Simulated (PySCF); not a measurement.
**Heavy-atom effects in `[F][Hf]([F])([F])[F]`, F4Hf**

Bonds: Hf1-F2 1.904 Å, Hf1-F3 1.904 Å, Hf1-F4 1.903 Å, Hf1-F5 1.904 Å.

Method: GIAO shieldings at PBE0/pcJ-1 (dyall-v2z on Hf), no solvent, finite nuclei, structure from PBE0-D3(BJ)/def2-SVP; PySCF integrals, density fitting.

Equivalent atoms are averaged.

Isotropic shieldings, non-relativistic:
```csv
atoms,σ (ppm)
Hf1,4682
F2/F3/F4/F5,-1.8
```

(1) Give the shieldings of the two-component calculation and the changes.

(2) How much does spin–orbit coupling lower the total energy, and what happens to the HOMO–LUMO gap?

Answers

(1) 
| atoms | place against the nearest atom past Zn | scalar change | spin change | σ, full (ppm) |
| --- | --- | --- | --- | --- |
| Hf1 | itself | +530 | +3224 | 8437 |
| F2/F3/F4/F5 | bonded | +74.4 | -2.4 | 70.3 |

Scalar change: spin-free X2C less non-relativistic. Spin change: spin–orbit X2C less spin-free X2C; at a heavy nucleus it also holds the spin-dependent field terms, which shield all compounds of the element alike (a few ppm at F already).

(2) With screened-nuclear spin–orbit coupling the energy falls by 268.8 eV, nearly all of it in the cores of the heavy atoms; the gap goes from 11.29 to 11.28 eV.

Time and hardware: 3 timed runs behind this (PBE0/pcJ-1 Hf:dyall-v2z NMR shielding; inputs of 5 atoms) needed 76 s to 6.1 min of wall time each, on one thread of Arm Neoverse V1. The hosts were shared, so the times are rough.
